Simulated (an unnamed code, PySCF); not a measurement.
Mean bond length (Å) of eight silicon and germanium compounds: PBE-D3(BJ) beside ωB97X-D3(BJ), computed with the unnamed code and PySCF for isolated molecules in the bases named; differences from unrounded values. The eight are the first of their class met in an unordered collection, after screening for sound electronic states; none was chosen by its value. Each level has its own optimised geometry.

| molecule | basis | ωB97X-D3(BJ) | PBE-D3(BJ) | difference |
|---|---|---|---|---|
| C2H7FOSi2, SMILES C=C[Si@H](F)[SiH2]O | def2-SVP | 1.466 | … | … |
| C₂H₈O₂Si, SMILES CO[SiH2]OC | def2-SVP | 1.311 | 1.321 | 0.010 |
| C3H10OSi2, SMILES O([SiH3])C[SiH2]C=C | def2-SVP | 1.411 | 1.422 | 0.011 |
| Si(F)(Cl)(Me)2 (C₂H₆ClFSi), SMILES C[Si](C)(F)Cl | def2-SVP | 1.401 | 1.411 | 0.010 |
| C₃H₆F₂Si, SMILES F/C=C\[SiH2]CF | def2-SVP | 1.384 | … | … |
| C2H6OSi2, SMILES [SiH2](O)[SiH2]C#C | def2-SVP | 1.509 | … | … |
| CH6FNOSi, SMILES C[Si](N)(O)F | def2-SVP | 1.315 | 1.325 | 0.010 |
| C3H4ClFSi, SMILES FC1=C(Cl)C[SiH2]1 | def2-SVP | 1.488 | 1.498 | 0.010 |

### Question
What belongs in the gaps? (The exact figures need the calculation; the answer reports its results.)

### Answer

- C₃H₆F₂Si, SMILES F/C=C\[SiH2]CF, PBE-D3(BJ): 1.393
- C₃H₆F₂Si, SMILES F/C=C\[SiH2]CF, difference: 0.009
- C2H6OSi2, SMILES [SiH2](O)[SiH2]C#C, PBE-D3(BJ): 1.521
- C2H6OSi2, SMILES [SiH2](O)[SiH2]C#C, difference: 0.012
- C2H7FOSi2, SMILES C=C[Si@H](F)[SiH2]O, PBE-D3(BJ): 1.478
- C2H7FOSi2, SMILES C=C[Si@H](F)[SiH2]O, difference: 0.012

PBE-D3(BJ) lies below ωB97X-D3(BJ) in 0 and above it in 8 of the eight; the mean signed difference is 0.010 and the largest 0.012 Å.
